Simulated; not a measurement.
The same ligand exchange along the group F, Cl, Br, I.

Program: an electronic-structure code. Geometries: PBE0-D4/def2-TZVP. ΔE: electronic, gas phase. CCSD(T)/CBS is the MP2 limit (def2-TZVPP, def2-QZVPP) plus CCSD(T) − MP2 in def2-TZVPP, frozen cores. This one scheme is used for every species. Double bonds are as drawn, so ΔE can hold a change between cis and trans. DFT in def2-TZVPP. Elements past krypton have def2 core potentials. For Br, I outer-core shells are correlated without core-valence functions, which leaves a few kJ/mol of doubt a bond. Scalar relativity is left out up to krypton. One conformer a species, not always the lowest.

| reaction | CCSD(T)/CBS(def2) (kcal/mol) |
| --- | --- |
| `F/C=C/[SiH3]` + `CO[Si](O)(O)O` → `CO[Si](O)(O)O[SiH3]` + `C=CF` | -24.8 |
| `[SiH3]/C=C/Cl` + `CO[Si](O)(O)O` → `CO[Si](O)(O)O[SiH3]` + `C=CCl` | -25.4 |
| `[SiH3]/C=C/Br` + `CO[Si](O)(O)O` → `CO[Si](O)(O)O[SiH3]` + `C=CBr` | ? |
| `[SiH3]/C=C/I` + `CO[Si](O)(O)O` → `CO[Si](O)(O)O[SiH3]` + `C=CI` | -25.3 |

(1) Fill in the missing values. (An estimate is asked.)

Largest T1 diagnostic: 0.012, for `F/C=C/[SiH3]`.

Answers

(1) The calculation gave: `[SiH3]/C=C/Br` + `CO[Si](O)(O)O` → `CO[Si](O)(O)O[SiH3]` + `C=CBr`: -25.3 kcal/mol.

Wall times of runs on species here (6 to 15 atoms): PBE0-D4/def2-TZVPP single point (10 runs), 0.6 to 4.4 s each on 2 to 4 threads, plus one NVIDIA H100 GPU for one of the runs; CCSD(T)/def2-QZVPP single point, 41 s on 4 threads. They ran on various AMD EPYC, Arm Neoverse and Intel Xeon processors (where recorded). Some hosts and some GPUs were shared with other jobs. The program was a development build.
